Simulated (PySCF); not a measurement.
In(Cl)2(OH)(OH2) (Cl2H3InO2), SMILES O.[OH][In]([Cl])[Cl] (of its parts, which are bonded in the computed structure), neutral, multiplicity 1.

The structure is a stationary point at B3LYP-D3(BJ)/def2-SVP. The structure was generated by enumeration; whether it is a known compound was not checked. The def2 effective core potentials stand for the cores of In; spin–orbit coupling is left out. The values are those of a single conformer.

These are TDDFT-PBE/def2-SVPD in PySCF values and carry that method's errors.

Vertical excitations. The molecule is in vacuum.

| state | energy (eV) | λ (nm) | f | main pairs |
|---|---|---|---|---|
| S1 | 4.29 | 289 | 0.005 | HOMO→LUMO 97 % |
| S2 | 4.50 | 275 | 0.017 | HOMO−1→LUMO 73 %, HOMO−3→LUMO 20 % |
| S3 | 4.53 | 274 | 0.009 | HOMO−3→LUMO 74 %, HOMO−1→LUMO 22 % |
| S4 | 4.59 | 270 | 0.040 | HOMO−2→LUMO 84 % |
| S5 | 4.74 | 262 | 0.031 | HOMO−4→LUMO 95 % |
| S6 | 5.60 | 221 | 0.075 | HOMO−5→LUMO 86 % |
| S7 | 6.16 | 201 | 0.076 | HOMO−6→LUMO 63 %, HOMO−3→LUMO+1 24 % |
| S8 | 6.22 | 199 | 0.006 | HOMO→LUMO+1 79 % |
| S9 | 6.34 | 196 | 0.002 | HOMO−1→LUMO+1 68 %, HOMO−2→LUMO+1 30 % |
| S10 | 6.39 | 194 | 0.006 | HOMO−7→LUMO 39 %, HOMO−2→LUMO+1 35 %, HOMO−4→LUMO+1 9 %, HOMO−1→LUMO+1 9 % |
| T1 | 4.00 | 310 | 0 | HOMO→LUMO 99 % |
| T2 | 4.16 | 298 | 0 | HOMO−2→LUMO 74 %, HOMO−1→LUMO 25 % |
| T3 | 4.18 | 297 | 0 | HOMO−1→LUMO 74 %, HOMO−2→LUMO 24 % |
| T4 | 4.26 | 291 | 0 | HOMO−3→LUMO 99 % |
Triplets are in the Tamm–Dancoff approximation, which puts them higher than full response would, so one can lie above its singlet here.
